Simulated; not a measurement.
The numbers below are computed, except where a source is named.
Task: The mean radii <r> (bohr) of the occupied orbitals of an atom or ion are listed with their occupations. Level of theory: non-relativistic Kohn-Sham, LDA (Slater exchange, Perdew-Wang correlation), spin-unpolarised, spherical densities, point nucleus (a radial shooting solver on a logarithmic mesh with Libxc functionals).

orbital  occ.      <r>
1s          2  0.01508
2s          2  0.06092

Name the element and its charge.

Result: Z = 100, fermium, charge +96: Fm96+ in [He] 2s2. The 1s radius gives Z: for a bare nucleus <r> = 1.5/Z, 0.015 bohr for Z = 100, and screening makes it slightly larger (0.01508 here). The occupations add up to 4, and the charge is Z minus that.

Run time: the run behind this needed 0.03 s (wall time) on one thread (processor not recorded).
